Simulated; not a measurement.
A set of 12 reactions (atomization), with CCSD(T)/CBS values in kJ/mol:

```csv
reaction,ΔE
`FC1=C[SiH2][SiH2]1` → 2 C• + F• + 5 H• + 2 Si•,3601.7
`C[SiH](N)S` → C• + 7 H• + N• + S• + Si•,3811.2
`C[N](C)[In]([OH])[Cl]` → 2 C• + Cl• + 7 H• + In• + N• + O•,4547.7
`F[C@H]1C[C@@H](F)C1` → 4 C• + 2 F• + 6 H•,4902.1
`[CH2][SiH](O)Cl`• → C• + Cl• + 4 H• + O• + Si•,2852.6
`B[Se]CF` → B• + C• + F• + 4 H• + Se•,2739.6
`[Cl][Ga]([Cl])[Br]` → Br• + 2 Cl• + Ga•,1068.4
`NB1N[SiH]1F` → B• + F• + 4 H• + 2 N• + Si•,3453.4
`[Li][O][Li]` → 2 Li• + O•,731.7
`CC(O)(O)F` → 2 C• + F• + 5 H• + 2 O•,3951.8
`F[CH2][GeH]1[O][SiH2]1` → C• + F• + Ge• + 5 H• + O• + Si•,3362.7
`O[SiH2]OP` → 5 H• + 2 O• + P• + Si•,3072.1
```

Isolated molecules relaxed with PBE0-D4/def2-TZVP; ΔE leaves out vibrations. CCSD(T)/CBS adds triple-zeta CCSD(T) − MP2 to the extrapolated MP2 energy (def2 sets, frozen cores). This one scheme is used for every species, atoms too. DFT in def2-TZVPP. B3LYP here is the variant with VWN-RPA as its local correlation; programs differ in this. Open shells (•) are unrestricted, without spin–orbit coupling. Spin–orbit coupling would lower the free atoms: a little for B, C, Cl, F, O, S, Si; clearly for Br, Ga, Ge, Se; strongly for In. Elements past krypton have def2 core potentials. For Br, Ga, Ge, In, Li, Se outer-core shells are correlated without core-valence functions, so the limit isn't a true one: a few kJ/mol of doubt a bond, and 10 to 20 or more in all where bonds break to atoms. Scalar relativity is left out up to krypton. One conformer a species, not always the lowest.

**Question.** Give the mean, mean absolute and largest difference (level minus CCSD(T)/CBS, kJ/mol) for: r2SCAN-D4, PBE0-D4, B3LYP-D4, ωB97X-V, ωB97M-V, PBE, r2SCAN, PBE0, MP2/def2-TZVPP, SCS-MP2/def2-TZVPP, CCSD/def2-TZVPP, MP2/def2-QZVPP, SCS-MP2/def2-QZVPP, MP2/CBS(def2). (Best estimate.)

**Answer.** The program gave:
| level | mean | mean absolute | largest |
| --- | --- | --- | --- |
| r2SCAN-D4 | 3.2 | 18.1 | -33.7 |
| PBE0-D4 | -10.7 | 27.4 | -67.9 |
| B3LYP-D4 | -17.1 | 21.5 | -55.7 |
| ωB97X-V | 7.2 | 14.2 | -35.0 |
| ωB97M-V | 4.7 | 13.6 | 33.4 |
| PBE | 39.0 | 46.0 | 140.9 |
| r2SCAN | -1.1 | 16.8 | -34.1 |
| PBE0 | -25.8 | 33.2 | -83.0 |
| MP2/def2-TZVPP | -28.7 | 34.5 | -88.8 |
| SCS-MP2/def2-TZVPP | -52.5 | 52.5 | -88.4 |
| CCSD/def2-TZVPP | -147.0 | 147.0 | -218.5 |
| MP2/def2-QZVPP | 27.4 | 31.1 | 64.3 |
| SCS-MP2/def2-QZVPP | 9.9 | 9.9 | 37.4 |
| MP2/CBS(def2) | 65.7 | 65.7 | 111.9 |

The largest T1 diagnostic in the set is 0.021, for `[Li][O][Li]` (customary mark 0.02).

CCSD(T)/CBS is a level of theory with its own doubt, and the functionals carry their triple-zeta basis error, so these figures describe this set and don't rank the functionals.

Wall times of runs on species here (3 to 13 atoms): PBE0-D4/def2-TZVPP single point (12 runs), 0.56 to 8 s each on 2 to 4 threads, plus one NVIDIA H100 GPU for one of the runs; B3LYP-D4/def2-TZVPP single point (12 runs), 0.83 to 12 s each on 2 to 4 threads, plus one NVIDIA H100 GPU for one of the runs; wB97X-V/def2-TZVPP single point (12 runs), 2.1 to 18 s each on 2 to 4 threads, plus one NVIDIA H100 GPU for one of the runs; B97M-V/def2-TZVPP single point (6 runs), 1.7 to 20 s each on 2 to 4 threads; PBE0-D4/def2-TZVP relaxation (12 runs), 2.6 to 87 s each on 2 to 4 threads, plus one NVIDIA H100 GPU for one of the runs; PBE0-D4/def2-TZVP vibrational analysis (6 runs), 2.2 s to 3.5 min each on 2 to 4 threads. They ran on various AMD EPYC, Arm Neoverse and Intel Xeon processors (where recorded). Some hosts and some GPUs were shared, and the program was a development build.
